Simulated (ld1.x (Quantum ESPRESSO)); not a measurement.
# Ra TM: all-electron and pseudo phase curves

ld1.x (Quantum ESPRESSO) 7.5 input, shortened:

```
&input
   title='Ra', zed=88., rel=1, dft='PBE', iswitch=3,
   config='[Rn] 6d0 7s2 7p0'
 /
 &inputp
   pseudotype=2, tm=.true., lloc=0,
   nlcc=.false.
 /
3
7P  2  1   0.00   0.00  4.20  4.20  0.0
6D  3  2   0.00   0.00  4.15  4.15  0.0
7S  1  0   2.00   0.00  3.55  3.55  0.0
 &test
   configts(1)='6d0 7s2 7p0'
 /
```

The phase is arctan(r·u′/u) with u = r·R(r), unwrapped; energies in Ry, scanned from -2 to 5 Ry. A pole is an energy at which the radial function vanishes at the test radius. The pseudo phase is shifted by a multiple of π to meet the all-electron one at the reference energy, and phase errors are pseudo minus all-electron; the curves can meet again beyond the range given. Levels narrower than the energy grid can be missing from the lists of poles.

Question: For each channel, where are the poles, and over which energies does the pseudopotential scatter like the atom?

Answer:

| channel | radius (bohr) | reference energy (Ry) | poles, all-electron | poles, pseudo | unbroken range about the reference energy with phases within 0.05 rad | phase error 1 Ry above the reference energy (rad) |
| --- | --- | --- | --- | --- | --- | --- |
| s | 4.56 | -0.24 | 0.44, 3.53 | 0.39, 2.02, 4.40 | below 0.7 | -0.050 |
| p | 4.56 | -0.07 | -1.19, 1.20, 4.58 | 0.85, 4.63 | -1.0 to 0.1 | -0.099 |
| d | 4.56 | -0.10 | 0.21, 2.51 | 0.22, 2.95 | below 0.8 | +0.098 |

Phases in the p channel:

```json
{"E (Ry)": "-2.00", "all-electron": "1.397", "pseudo": "-1.736"}
{"E (Ry)": "-1.76", "all-electron": "1.380", "pseudo": "-1.748"}
{"E (Ry)": "-1.52", "all-electron": "1.349", "pseudo": "-1.762"}
{"E (Ry)": "-1.28", "all-electron": "1.133", "pseudo": "-1.781"}
{"E (Ry)": "-1.04", "all-electron": "-1.754", "pseudo": "-1.806"}
{"E (Ry)": "-0.80", "all-electron": "-1.817", "pseudo": "-1.843"}
{"E (Ry)": "-0.56", "all-electron": "-1.884", "pseudo": "-1.900"}
{"E (Ry)": "-0.32", "all-electron": "-1.999", "pseudo": "-2.007"}
{"E (Ry)": "-0.08", "all-electron": "-2.283", "pseudo": "-2.283"}
{"E (Ry)": "0.16", "all-electron": "-3.287", "pseudo": "-3.366"}
{"E (Ry)": "0.40", "all-electron": "-4.244", "pseudo": "-4.346"}
{"E (Ry)": "0.64", "all-electron": "-4.515", "pseudo": "-4.605"}
{"E (Ry)": "0.88", "all-electron": "-4.628", "pseudo": "-4.724"}
{"E (Ry)": "1.12", "all-electron": "-4.695", "pseudo": "-4.813"}
{"E (Ry)": "1.36", "all-electron": "-4.745", "pseudo": "-4.909"}
{"E (Ry)": "1.60", "all-electron": "-4.790", "pseudo": "-5.066"}
{"E (Ry)": "1.84", "all-electron": "-4.840", "pseudo": "-5.473"}
{"E (Ry)": "2.08", "all-electron": "-4.911", "pseudo": "-6.681"}
{"E (Ry)": "2.32", "all-electron": "-5.042", "pseudo": "-7.367"}
{"E (Ry)": "2.56", "all-electron": "-5.436", "pseudo": "-7.573"}
{"E (Ry)": "2.80", "all-electron": "-6.847", "pseudo": "-7.667"}
{"E (Ry)": "3.04", "all-electron": "-7.480", "pseudo": "-7.721"}
{"E (Ry)": "3.28", "all-electron": "-7.649", "pseudo": "-7.756"}
{"E (Ry)": "3.52", "all-electron": "-7.726", "pseudo": "-7.782"}
{"E (Ry)": "3.76", "all-electron": "-7.771", "pseudo": "-7.803"}
{"E (Ry)": "4.00", "all-electron": "-7.802", "pseudo": "-7.820"}
{"E (Ry)": "4.24", "all-electron": "-7.826", "pseudo": "-7.834"}
{"E (Ry)": "4.48", "all-electron": "-7.846", "pseudo": "-7.847"}
{"E (Ry)": "4.72", "all-electron": "-7.865", "pseudo": "-7.858"}
{"E (Ry)": "4.96", "all-electron": "-7.883", "pseudo": "-7.870"}
```

Run time: the calculation behind this needed 2.1 s of wall time on one thread (processor not recorded).
